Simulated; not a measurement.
```yaml
crystal:
  periodic: [false, false, false]
  atoms:
    - {symbol: C, position_ang: [-1.394193, 1.099022, 0.140897]}
    - {symbol: B, position_ang: [-0.159449, -0.274192, 0.615187]}
    - {symbol: O, position_ang: [-0.222095, -0.677593, 1.723216]}
    - {symbol: Si, position_ang: [1.120440, -0.520093, -0.849835]}
    - {symbol: H, position_ang: [-0.738549, 1.954574, 0.555675]}
    - {symbol: H, position_ang: [-2.103050, 0.938039, -0.426261]}
    - {symbol: H, position_ang: [-2.003467, 1.103608, 1.248778]}
    - {symbol: H, position_ang: [-0.178299, -1.907673, 1.521595]}
    - {symbol: H, position_ang: [2.149074, -1.378017, -0.311309]}
    - {symbol: H, position_ang: [2.416792, 0.288399, -1.042340]}
    - {symbol: H, position_ang: [0.810179, -0.848408, -2.439886]}
basis:
  gaussian: {orbitals: aug-cc-pVDZ, final_grid: {core_spheres: 8, valence_spheres: 7, degree: 23}}
hamiltonian: {xc: {name: B3LYP}}
relax: {f_tol: 0.0001, max_steps: 1}
```

```sh
$ dft run in.yaml --threads 2 --pin off --events-out ev --progress --plain --max-ram 4352MiB
```

Output, abridged:

```
Functional definition: B3LYP
1395 factors; their error is unknown
mean field evaluation 1: about -11735.5521 eV, gradient 7.4e1 eV
mean field evaluation 2: about -11705.6101 eV, gradient 1.2e2 eV
mean field evaluation 4: about -11748.0073 eV, gradient 6.0e0 eV
mean field evaluation 8: about -11748.1152 eV, gradient 2.3e-1 eV
mean field evaluation 16: about -11748.1384 eV, gradient 1.6e-4 eV
mean field -11748.13841268 eV, -431.7361234918 hartree, gradient 1.9e-5 eV, S^2 0.000000; 0 other end points of the search recorded, 0 dependent functions left out
reference -11748.13883679 eV, -431.7361390776 hartree; 20, 20 occupied and 139, 139 virtual orbitals, 1395 factors
relax step   1: F+E_penalty+E_count = -11748.13841268 eV  Δ(F+E_penalty+E_count) = +0.000e0 eV  max|allowed force component| = 1.330e1 eV/Å  Δτ_max = 0.0000 Å  (32 SCF iters, accepted)
Error: geometry relaxation did not converge after 1 steps: max|allowed force component| = 1.33e1 eV/Å (threshold 1.0e-4). Raise `relax.max_steps` over both its present limit and 1, loosen `relax.f_tol`, or start from a geometry closer to equilibrium. Where this run's directory can be resumed (`checkpoint.write`), a resume goes on for up to `relax.max_steps` more
```

In this input the relaxation is allowed too few steps for its threshold. No converged result was reached.

The run that failed lasted 3.8 s of wall time on 2 threads of Intel Xeon Platinum 8259CL. The host was shared with other jobs. The program was a development build.
